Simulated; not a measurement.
A made-up structure of CH2OSSi, singlet:

```xyz
6
angstrom
O 0.2443 -0.2225 -2.2646
Si 0.7857 -0.6690 -0.6917
C -0.1167 0.0760 0.7570
S -0.4469 0.2980 2.4443
H 0.6760 -0.5748 -3.1355
H -1.1423 1.0923 2.8906
```

It is relaxed with PBE-D4/def2-SVP and then PBE0-D4/def2-TZVP. Atoms count as bonded within 1.22 times the sum of their covalent radii (H–H: 0.88 Å). The end point is not checked to be a true minimum.

(1) Does its bonding change? (A judgement: the text doesn't fix the answer.)

Results:

(1) The calculation gives: No: no bond forms or breaks.

Where it ends: The first stage lowers the energy by 3.04 eV in 10 steps. It ends as CH₂OSSi ([OH][Si][C][SH]):
O1  (0.076, -0.361, -2.023)
Si2  (0.962, -0.302, -0.616)
C3  (-0.179, -0.015, 0.675)
S4  (-0.696, -0.072, 2.181)
H5  (0.623, -0.492, -2.800)
H6  (-0.786, 1.242, 2.583)
(Å)

Labels in which every atom is bracketed show which atoms are joined, not bond orders.

For scale, one of the runs: PBE0-D4/def2-TZVP relaxation, 148 basis functions, launched by `dft run in.yaml --threads 2 --pin off --events-out ev --progress --plain --max-ram 4352MiB`. Hardware: 2 CPU threads of an Arm Neoverse V2, shared host. Wall time about 28 s.
